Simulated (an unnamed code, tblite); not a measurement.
Forces on Ta(NSiMe3)(CH2SiH3)3 (C6H24NSi4Ta) at its r2SCAN-D4/def2-SVP geometry. Charge 0, multiplicity 1.

In the def2 sets Ta takes a core potential; there is no spin–orbit coupling. The xTB rows come from tblite.

GFN1-xTB (tblite), largest force 1.64 eV/Å:

```xyz
36
positions Å, forces eV/Å
Ta   -0.927   -0.876   -0.953   -0.849   -0.801   -0.867
N     0.109    0.105    0.114    0.954    0.906    0.981
Si    1.129    1.073    1.165   -0.407   -0.387   -0.422
C     2.456    1.896    0.120    0.255    0.154   -0.276
C     1.914   -0.058    2.445    0.144   -0.294    0.242
C     0.062    2.370    2.006   -0.282    0.250    0.155
H     2.006    2.545   -0.648    0.310   -0.077    0.077
H     3.124    2.517    0.741   -0.057   -0.101   -0.310
H     3.075    1.143   -0.395    0.007    0.316   -0.003
H     2.566    0.509    3.130   -0.115   -0.303   -0.068
H     1.143   -0.563    3.050    0.316   -0.017    0.005
H     2.525   -0.836    1.960   -0.071    0.069    0.314
H    -0.420    3.026    1.263   -0.015   -0.007    0.316
H    -0.733    1.898    2.606    0.082    0.313   -0.059
H     0.663    3.005    2.679   -0.307   -0.051   -0.115
C    -1.542    0.458   -2.533   -0.194    0.702   -0.667
Si   -1.893    2.206   -1.945   -0.055    0.390    0.358
H    -0.724    0.493   -3.281   -0.129   -0.193    0.178
H    -2.430    0.018   -3.033    0.278   -0.156    0.222
H    -2.718    2.182   -0.694    0.297    0.002   -0.483
H    -0.610    2.911   -1.649   -0.521   -0.291   -0.148
H    -2.653    3.015   -2.952    0.371   -0.370    0.449
C    -2.559   -1.538    0.294   -0.693   -0.224    0.665
Si   -2.035   -1.977    2.043    0.345   -0.075    0.393
H    -3.303   -0.717    0.343    0.185   -0.120   -0.194
H    -3.048   -2.400   -0.205    0.228    0.283   -0.133
H    -0.785   -2.803    2.023   -0.482    0.296    0.000
H    -1.764   -0.731    2.820   -0.138   -0.506   -0.320
H    -3.072   -2.774    2.775    0.463    0.389   -0.334
C     0.331   -2.490   -1.639    0.668   -0.693   -0.224
Si    2.100   -1.970   -1.989    0.406    0.342   -0.052
H     0.341   -3.268   -0.848   -0.186    0.190   -0.120
H    -0.140   -2.938   -2.538   -0.143    0.218    0.287
H     2.125   -0.694   -2.774   -0.016   -0.491    0.284
H     2.831   -1.749   -0.706   -0.304   -0.117   -0.522
H     2.855   -2.987   -2.792   -0.346    0.452    0.391
```

GFN2-xTB (tblite), largest force 1.88 eV/Å:

```
Ta -0.248 -0.232 -0.254
N 1.095 1.038 1.125
Si -0.841 -0.798 -0.869
C 0.793 0.496 -0.566
C 0.476 -0.619 0.766
C -0.580 0.775 0.510
H 0.288 -0.308 0.348
H -0.281 -0.271 -0.370
H -0.273 0.415 0.207
H -0.290 -0.346 -0.293
H 0.422 0.200 -0.268
H -0.290 0.351 0.304
H 0.191 -0.293 0.409
H 0.362 0.299 -0.280
H -0.361 -0.267 -0.297
C -0.051 0.143 -0.941
Si -0.037 0.662 0.300
H -0.351 0.042 0.090
H 0.226 0.203 0.064
H 0.106 -0.024 -0.307
H -0.351 -0.197 -0.147
H 0.208 -0.255 0.217
C -0.945 -0.053 0.105
Si 0.277 -0.070 0.664
H 0.089 -0.352 0.026
H 0.055 0.214 0.218
H -0.306 0.106 -0.028
H -0.140 -0.340 -0.217
H 0.225 0.220 -0.235
C 0.100 -0.946 -0.086
Si 0.673 0.274 -0.036
H 0.043 0.099 -0.347
H 0.207 0.046 0.224
H -0.036 -0.308 0.098
H -0.208 -0.126 -0.354
H -0.243 0.221 0.219
```

PBE-D4/def2-SVP (unnamed code), largest force 0.23 eV/Å:

```
Ta -0.130 -0.124 -0.126
N -0.048 -0.042 -0.052
Si 0.084 0.079 0.083
C -0.025 -0.022 -0.002
C -0.022 -0.002 -0.025
C -0.003 -0.023 -0.022
H -0.108 0.134 -0.159
H 0.128 0.124 0.142
H 0.121 -0.166 -0.107
H 0.131 0.132 0.132
H -0.170 -0.104 0.119
H 0.127 -0.160 -0.115
H -0.099 0.129 -0.165
H -0.165 -0.112 0.124
H 0.138 0.121 0.136
C 0.045 -0.029 0.093
Si 0.007 -0.027 0.005
H 0.157 0.013 -0.127
H -0.164 -0.080 -0.072
H -0.101 0.000 0.150
H 0.166 0.091 0.040
H -0.101 0.109 -0.129
C 0.095 0.044 -0.030
Si 0.008 0.010 -0.033
H -0.125 0.157 0.015
H -0.072 -0.160 -0.089
H 0.150 -0.103 0.002
H 0.037 0.161 0.103
H -0.133 -0.104 0.100
C -0.027 0.091 0.049
Si -0.028 0.009 0.004
H 0.008 -0.134 0.153
H -0.084 -0.063 -0.166
H 0.007 0.155 -0.094
H 0.094 0.030 0.166
H 0.102 -0.131 -0.104
```

Wall times with 36 atoms in the input: PBE-D4/def2-SVP single point in the unnamed code, 14 s on 4 threads, on Arm Neoverse V1. The hosts were shared, and the unnamed code was a development build.
